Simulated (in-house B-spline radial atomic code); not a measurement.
Radial electron density of Es⁸⁴⁺, [Ne] 3s2 3p3. Level of theory: scalar-relativistic (X2C) BP86, spin-polarised, spherical fractional occupations, Fermi nucleus of rms radius 5.85048 fm; calculated with a radial B-spline atomic code at the basis-set limit.

One-electron X2C: radii and densities carry no picture-change correction, so inner-shell <1/r> comes out high (for 1s by about 2 % at Z = 33, 5 % at 54, 10 % at 75, 30 % at 118) and <r> low.

Columns: r (bohr), 4πr²n(r) (electrons per bohr), bar.

```
0.000202    10.14 ###
0.000238    12.33 ###
 0.00028    14.88 ####
 0.00033    17.92 #####
0.000389    21.48 #####
0.000458    25.61 ######
0.000539     30.4 ########
0.000635    35.99 #########
0.000748    42.42 ###########
 0.00088    49.71 #############
 0.00104     58.2 ###############
 0.00122    67.29 #################
 0.00144     77.7 ####################
 0.00169    88.61 ######################
 0.00199    100.4 #########################
 0.00235    112.8 #############################
 0.00277      125 ################################
 0.00326    136.3 ##################################
 0.00384    146.3 #####################################
 0.00452    153.9 #######################################
 0.00532    158.3 ########################################
 0.00627    158.9 ########################################
 0.00738    155.3 #######################################
 0.00869    147.9 #####################################
  0.0102    138.1 ###################################
  0.0121    127.4 ################################
  0.0142    120.2 ##############################
  0.0167    118.8 ##############################
  0.0197    125.6 ################################
  0.0232      140 ###################################
  0.0273    157.8 ########################################
  0.0322    172.1 ############################################
  0.0379    173.9 ############################################
  0.0446    158.7 ########################################
  0.0526    128.3 ################################
  0.0619    93.72 ########################
  0.0729    67.25 #################
  0.0858    55.91 ##############
   0.101    55.18 ##############
   0.119    53.65 ##############
    0.14    43.67 ###########
   0.165    27.33 #######
   0.194    12.73 ###
   0.229     4.09 #
    0.27   0.8849 
   0.318   0.1223 
   0.374  0.01021 
   0.441 0.0004415
```

On this grid the curve has 2 maxima, near 0.00627, 0.0379 bohr.

The 3s down radial function P(r) = rR(r), positive near the nucleus:

```tsv
r (bohr)	P
0.000202	0.4612
0.00028	0.5582
0.000389	0.6694
0.000539	0.7945
0.000748	0.9348
0.00104	1.088
0.00144	1.246
0.00199	1.394
0.00277	1.515
0.00384	1.566
0.00532	1.495
0.00738	1.232
0.0102	0.721
0.0142	-0.07877
0.0197	-1.035
0.0273	-1.821
0.0379	-1.893
0.0526	-0.7678
0.0729	1.298
0.101	2.991
0.14	2.944
0.194	1.527
0.27	0.3693
0.374	0.03467
```

Timing: the run behind this needed 0.14 s of wall time on one thread (processor not recorded).
